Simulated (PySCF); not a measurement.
CH₅FOSi₂, SMILES F[Si@H]1CO[SiH2]1. Heavy atoms are numbered as in [F:1][Si@H:2]1[CH2:3][O:4][SiH2:5]1. Hydrogens are named by the atom that carries them.

Geometry optimised at B3LYP-D3(BJ)/def2-SVP. The structure was generated by enumeration; whether it is a known compound was not checked.

Calculation: PBE/def2-TZVP (PySCF).

ESP charges are fitted to the potential on shells at 1.4 to 2.0 van der Waals radii. Atomic charges (e), one atom of each kind:

| atom | meta-Löwdin | Löwdin | Mulliken | ESP fit | IAO |
|---|---|---|---|---|---|
| F1 | -0.47 | -0.01 | -0.29 | -0.24 | -0.51 |
| Si2 (SiH) | 0.76 | 0.13 | 0.40 | ___ | 0.88 |
| C3 (CH2) | -0.25 | -0.43 | -0.15 | ___ | -0.35 |
| O4 | -0.58 | 0.05 | -0.31 | -0.28 | -0.63 |
| Si5 (SiH2) | 0.55 | 0.11 | 0.20 | 0.21 | 0.64 |
| H on Si2 | -0.09 | -0.03 | -0.03 | ___ | -0.12 |
| H on C3 | 0.13 | 0.12 | 0.11 | 0.09 | 0.16 |
| H on Si5 | -0.08 | -0.03 | -0.02 | ___ | -0.11 |

Question: Complete the blanks. (Estimate from the structure and the level; the computed values follow.)

Answer: 
- Si2 (SiH), ESP fit: 0.35
- C3 (CH2), ESP fit: -0.12
- H on Si2, ESP fit: -0.06
- H on Si5, ESP fit: -0.03

Computed Mayer and Wiberg (Löwdin basis) orders of the bonds:
| bond | Mayer | Wiberg |
|---|---|---|
| F1–Si2 | 1.11 | 1.72 |
| Si2–C3 | 0.94 | 1.10 |
| C3–O4 | 0.98 | 1.44 |
| Si2–Si5 | 0.94 | 1.04 |
| O4–Si5 | 1.13 | 1.48 |
